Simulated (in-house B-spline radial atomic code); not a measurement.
Configurations of Bh5+, with energies counted from [Rn] 5f14 (6d3/2)2. All numbers are computed (Dirac-Hartree-Fock, average of each configuration as written; Fermi nucleus of rms radius 5.97332 fm) with a B-spline radial code for spherical atoms, not measured. Energies include first-order Breit, QED and recoil terms.

Occupations are held fixed; configurations that lie above the ionisation limit could autoionise.

```tsv
configuration	E - E(ref) (eV)	highest orbital	its <r> (bohr)
[Rn] 5f14 (6d5/2)2	4.2495	6d5/2	1.786
[Rn] (5f5/2)5 (5f7/2)8 (6d3/2)2 (6d5/2)1	42.051	6d5/2	1.749
[Rn] 5f14 (6d3/2)1 (6g7/2)1	46.778	6g7/2	7.092
[Rn] 5f14 (6d3/2)1 (10d5/2)1	50.972	10d5/2	12.29
[Xe] 4f14 5d10 5f14 6s2 (6p1/2)2 (6p3/2)3 (6d3/2)2 (10g9/2)1	93.506	10g9/2	22.8
[Xe] 4f14 5d10 5f14 (5g9/2)1 6s2 (6p1/2)1 (6p3/2)4 (6d3/2)2	110.77	5g9/2	4.424
[Xe] (4f5/2)6 (4f7/2)7 5d10 5f14 6s2 6p6 (6d5/2)2 (8f5/2)1	855.39	8f5/2	8.071
```

Task: Order these further configurations by energy, lowest first.
A. [Xe] 4f14 5d10 5f14 6s2 (6p1/2)2 (6p3/2)3 (6d3/2)1 (6d5/2)1 (10f7/2)1
B. [Xe] (4f5/2)6 (4f7/2)7 5d10 5f14 6s2 6p6 (6d3/2)1 (6d5/2)1 (9f5/2)1
C. [Rn] 5f14 (6d3/2)1 (6d5/2)1
D. [Rn] 5f14 (6d5/2)1 (9p3/2)1
E. [Rn] 5f14 (6d3/2)1 (9f5/2)1

Result: C (2.2569 eV), D (46.818 eV), E (50.741 eV), A (94.075 eV), B (856.51 eV).

Task: How far above the reference does [Rn] 5f14 (6d3/2)1 (8f5/2)1 lie?

Result: 47.176 eV; its least bound orbital is 8f5/2 with <r> = 8.162 bohr.

Task: How far above the reference does [Xe] 4f14 5d10 5f14 6s2 (6p1/2)1 (6p3/2)4 (6d5/2)2 (8d3/2)1 lie?

Result: 114.41 eV; its least bound orbital is 8d3/2 with <r> = 5.968 bohr.

Run times: 15 timed runs behind this needed 1.6 to 3.8 s of wall time each (median 1.9 s), on one thread (processor not recorded).
